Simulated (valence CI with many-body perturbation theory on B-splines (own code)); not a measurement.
Cn29+: calculated level list

Level of theory: configuration interaction combined with many-body perturbation theory (CI+MBPT): five valence electrons over a frozen Dirac-Fock core [Xe] 4f14 5d10, a basis of 7 s, 7 p, 7 d, 7 f, 4 g, 2 h functions for each j, with the one-electron correlation potential Σ1 (screened to all orders), the two-electron term Σ2, the three-electron term Σ3, Breit, model QED; selected single and double excitations, second order for the rest, scaled by the run's own slope (own B-spline code, finite nucleus).

No measured spectrum was set against this ion. As an estimate, large intervals hold to a few tenths of a per cent, small ones and those within an open d or f shell to about a per cent. Among the levels kept, up to 890 cm⁻¹ of a level comes from second order outside the variational space, and about a tenth of that is noise between levels of different J, which matters for small intervals. The start configuration was taken from a lighter ion of the sequence.

Levels 91 to 135 of 207, with energies above the lowest level, (5f5/2^5) J=5/2. "Leading %" is the weight of the configuration and term that name the level; weights of strongly mixed levels are sums over their largest components and can fall short. In the jj column 3d3/2^4 stands for four electrons in 3d with j = 3/2.

```tsv
No.	Configuration	Term	J	E (eV)	Leading %	g	Second component	Leading jj
91	5f⁴6s	⁴H	9/2	19.214	26	1.119	21 % 5f⁴6s ⁶F	5f5/2^2 5f7/2^2 6s (86 %)
92	5f⁴6s	⁶F	7/2	19.358	18	1.029	16 % 5f⁴6s ²G	5f5/2^2 5f7/2^2 6s (84 %)
93	5f⁴6s	⁶F	5/2	19.442	33	1.058	24 % 5f⁴6s ²D	5f5/2^2 5f7/2^2 6s (87 %)
94	5f⁴6s	⁶F	3/2	19.461	33	1.084	20 % 5f⁴6s ²D	5f5/2^2 5f7/2^2 6s (85 %)
95	5f⁵	⁴G°	5/2	19.474	37	1.126	25 % 5f⁵ ⁶P°	5f5/2^3 5f7/2^2 (88 %)
96	5f⁵	⁴D°	7/2	19.710	20	1.131	17 % 5f⁵ ⁴F°	5f5/2^3 5f7/2^2 (62 %)
97	5f⁵	²K°	15/2	19.710	38	1.076	24 % 5f⁵ ⁴I°	5f5/2^3 5f7/2^2 (92 %)
98	5f⁴6s	⁴I	11/2	19.744	35	1.117	16 % 5f⁴6s ⁶F	5f5/2^2 5f7/2^2 6s (90 %)
99	5f⁴6s	⁴I	13/2	19.834	43	0.990	30 % 5f⁴6s ⁴L	5f5/2^2 5f7/2^2 6s (96 %)
100	5f⁴6s	⁴F	9/2	20.009	24	1.132	14 % 5f⁴6s ⁴H	5f5/2^2 5f7/2^2 6s (87 %)
101	5f⁴6s	⁴I	9/2	20.039	21	1.003	17 % 5f⁴6s ²G	5f5/2^3 5f7/2 6s (73 %)
102	5f⁵	²H°	11/2	20.146	39	1.009	21 % 5f⁵ ⁴I°	5f5/2^3 5f7/2^2 (89 %)
103	5f⁴6s	⁴D	3/2	20.162	30	0.992	25 % 5f⁴6s ⁴F	5f5/2^3 5f7/2 6s (70 %)
104	5f⁴6s	⁴P	1/2	20.168	61	1.661	15 % 5f⁴6s ⁶F	5f5/2^2 5f7/2^2 6s (92 %)
105	5f⁴6s	²F	5/2	20.212	26	1.054	20 % 5f⁴6s ⁴G	5f5/2^3 5f7/2 6s (68 %)
106	5f⁵	²D°	3/2	20.226	27	1.289	17 % 5f⁵ ⁴F°	5f5/2^3 5f7/2^2 (93 %)
107	5f⁴6s	⁶S	5/2	20.282	24	1.408	18 % 5f⁴6s ²D	5f5/2^2 5f7/2^2 6s (73 %)
108	5f⁵	⁴H°	7/2	20.372	21	0.997	21 % 5f⁵ ²G°	5f5/2^3 5f7/2^2 (77 %)
109	5f⁴6s	⁴M	15/2	20.469	33	1.006	23 % 5f⁴6s ²K	5f5/2^2 5f7/2^2 6s (98 %)
110	5f³6s²	²L°	15/2	20.628	42	1.030	40 % 5f³6s² ²K°	5f5/2^2 5f7/2 6s^2 (89 %)
111	5f³6s²	⁴G°	7/2	20.639	43	1.017	13 % 5f³6s² ⁴F°	5f5/2^2 5f7/2 6s^2 (66 %)
112	5f⁵	²H°	11/2	20.774	31	1.067	25 % 5f⁵ ⁴H°	5f5/2^3 5f7/2^2 (87 %)
113	5f⁵	⁴F°	9/2	20.819	26	1.046	21 % 5f⁵ ²G°	5f5/2^3 5f7/2^2 (83 %)
114	5f⁴6s	⁴M	19/2	20.847	62	1.089	29 % 5f⁴6s ⁴L	5f5/2^2 5f7/2^2 6s (98 %)
115	5f⁴6s	⁴G	7/2	20.854	32	0.981	19 % 5f⁴6s ⁴H	5f5/2^2 5f7/2^2 6s (89 %)
116	5f⁵	⁴G°	7/2	20.880	29	1.121	22 % 5f⁵ ²F°	5f5/2^3 5f7/2^2 (77 %)
117	5f⁵	²D°	5/2	20.906	33	1.194	29 % 5f⁵ ⁴F°	5f5/2^3 5f7/2^2 (91 %)
118	5f⁴6s	⁴F	3/2	20.986	42	0.512	26 % 5f⁴6s ⁶G	5f5/2^2 5f7/2^2 6s (93 %)
119	5f⁴6s	⁴F	5/2	21.044	47	0.928	24 % 5f⁴6s ⁴G	5f5/2^2 5f7/2^2 6s (92 %)
120	5f⁵	²I°	13/2	21.180	29	1.052	22 % 5f⁵ ⁴H°	5f5/2^3 5f7/2^2 (91 %)
121	5f⁴6s	⁴L	17/2	21.198	51	1.060	29 % 5f⁴6s ²L	5f5/2^2 5f7/2^2 6s (96 %)
122	5f⁴6s	⁴F	9/2	21.210	28	1.154	11 % 5f⁴6s ²G	5f5/2^2 5f7/2^2 6s (86 %)
123	5f⁴6s	⁴H	11/2	21.334	44	1.093	27 % 5f⁴6s ⁴I	5f5/2^2 5f7/2^2 6s (88 %)
124	5f³6s²	⁴D°	3/2	21.414	37	1.086	28 % 5f³6s² ²D°	5f5/2^2 5f7/2 6s^2 (80 %)
125	5f³6s²	⁴D°	5/2	21.553	37	1.096	27 % 5f³6s² ²D°	5f5/2^2 5f7/2 6s^2 (86 %)
126	5f⁴6s	⁴I	13/2	21.559	48	1.098	24 % 5f⁴6s ⁴H	5f5/2^2 5f7/2^2 6s (95 %)
127	5f³6s²	⁴D°	1/2	21.564	61	0.262	31 % 5f³6s² ²P°	5f5/2^2 5f7/2 6s^2 (92 %)
128	5f⁴6s	⁴F	3/2	21.703	34	1.022	29 % 5f⁴6s ⁴P	5f5/2^2 5f7/2^2 6s (98 %)
129	5f³6s²	²I°	11/2	21.880	39	1.035	38 % 5f³6s² ²H°	5f5/2^2 5f7/2 6s^2 (89 %)
130	5f⁴6s	⁴F	7/2	21.881	39	1.185	25 % 5f⁴6s ⁴D	5f5/2^2 5f7/2^2 6s (80 %)
131	5f⁴6s	²L	15/2	21.892	47	0.993	26 % 5f⁴6s ⁴L	5f5/2^2 5f7/2^2 6s (92 %)
132	5f⁵	⁴P°	1/2	22.098	50	1.453	32 % 5f⁵ ⁴D°	5f5/2^3 5f7/2^2 (92 %)
133	5f⁴6s	²L	17/2	22.307	31	1.005	31 % 5f⁴6s ⁴M	5f5/2^2 5f7/2^2 6s (93 %)
134	5f⁴6s	⁴S	3/2	22.336	34	1.192	28 % 5f⁴6s ⁴F	5f5/2^2 5f7/2^2 6s (88 %)
135	5f⁵	⁴D°	3/2	22.416	31	1.086	21 % 5f⁵ ⁴F°	5f5/2^3 5f7/2^2 (66 %)
```

Where two levels of one J and parity lie close, their mixing, g and order are uncertain.

Cost: the calculation behind this took 22 min of wall time on one thread of Intel Xeon at 2.3 GHz. The host was shared, so the time is rough.
